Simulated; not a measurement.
Question: These are the eigenvalues of the occupied orbitals of an atom or ion with whole-number occupations (hartree). All-electron calculation, Dirac Kohn-Sham, PBE, spin-unpolarised, spherical densities, point nucleus. Program: a radial shooting solver on a logarithmic mesh with Libxc functionals.

orbital  eigenvalue
1s1/2     -3519.040
2s1/2     -637.3209
2p1/2     -612.7564
2p3/2     -517.1800
3s1/2     -155.4573
3p1/2     -144.3616
3p3/2     -122.8147
3d3/2     -104.8118
3d5/2     -100.2828
4s1/2     -36.59813
4p1/2     -31.73446
4p3/2     -26.35379
4d3/2     -18.48855
4d5/2     -17.48561
4f5/2      -7.23756
4f7/2      -6.99895
5s1/2      -6.81488
5p1/2      -5.07957
5p3/2      -3.98423
5d3/2      -1.52280
5d5/2      -1.37914
6s1/2      -0.70034
6p1/2      -0.31999
6p3/2      -0.21208

Which element is it, and in what charge state? The configuration may be excited. Open shells, if any, fill j = l - 1/2 first.

Answer: Z = 85, astatine, charge 0: At in [Hg] 6p5. The list shows which subshells hold electrons but not how many an open one holds; the 1s level, -3519 hartree, gives Z - s = 83.9 by -(Z - s)^2/2, which with screening and relativity narrows Z to a few neighbours, and the depths of the outer levels then fix element, charge and occupations together.

The run behind this took 0.16 s (wall time) on one thread (processor not recorded).
